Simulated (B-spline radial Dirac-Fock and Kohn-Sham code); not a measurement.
**Magnetic form factor of the 4d shell of Fm⁵⁸⁺**

System: the Fm⁵⁸⁺ ion, configuration 1s2 2s2 2p6 3s2 3p6 3d10 4s2 4p6 4d6.

Level of theory: Dirac-Fock orbitals of the configuration average with a finite nucleus; a B-spline atomic structure program. ⟨j_K⟩ is the integral of the 4d radial density with the spherical Bessel function j_K(4πsr), s = sin θ/λ.

| s (Å⁻¹) | ⟨j0⟩ | ⟨j2⟩ | ⟨j4⟩ |
| --- | --- | --- | --- |
| 0 | 1.0000 | 0.0000 | 0.0000 |
| 0.05 | 0.9984 | 0.0006 | 0.0000 |
| 0.1 | 0.9936 | 0.0026 | 0.0000 |
| 0.15 | 0.9856 | 0.0058 | 0.0000 |
| 0.2 | 0.9745 | 0.0102 | 0.0000 |
| 0.25 | 0.9604 | 0.0157 | 0.0001 |
| 0.3 | 0.9434 | 0.0224 | 0.0002 |
| 0.35 | 0.9236 | 0.0301 | 0.0003 |
| 0.4 | 0.9013 | 0.0387 | 0.0006 |
| 0.45 | 0.8766 | 0.0482 | 0.0009 |
| 0.5 | 0.8496 | 0.0583 | 0.0013 |
| 0.6 | 0.7899 | 0.0804 | 0.0027 |
| 0.7 | 0.7241 | 0.1038 | 0.0047 |
| 0.8 | 0.6540 | 0.1276 | 0.0077 |
| 0.9 | 0.5816 | 0.1509 | 0.0116 |
| 1 | 0.5088 | 0.1726 | 0.0166 |
| 1.1 | 0.4373 | 0.1919 | 0.0227 |
| 1.2 | 0.3688 | 0.2082 | 0.0299 |
| 1.4 | 0.2453 | 0.2299 | 0.0468 |
| 1.6 | 0.1457 | 0.2357 | 0.0660 |

Radial moments of the shell: ⟨r²⟩ = 0.08755, ⟨r⁴⟩ = 0.01119, ⟨r⁶⟩ = 0.001868 in powers of bohr.

Values without a named source are computed, but for edge energies of neutral atoms, which are taken from tables.
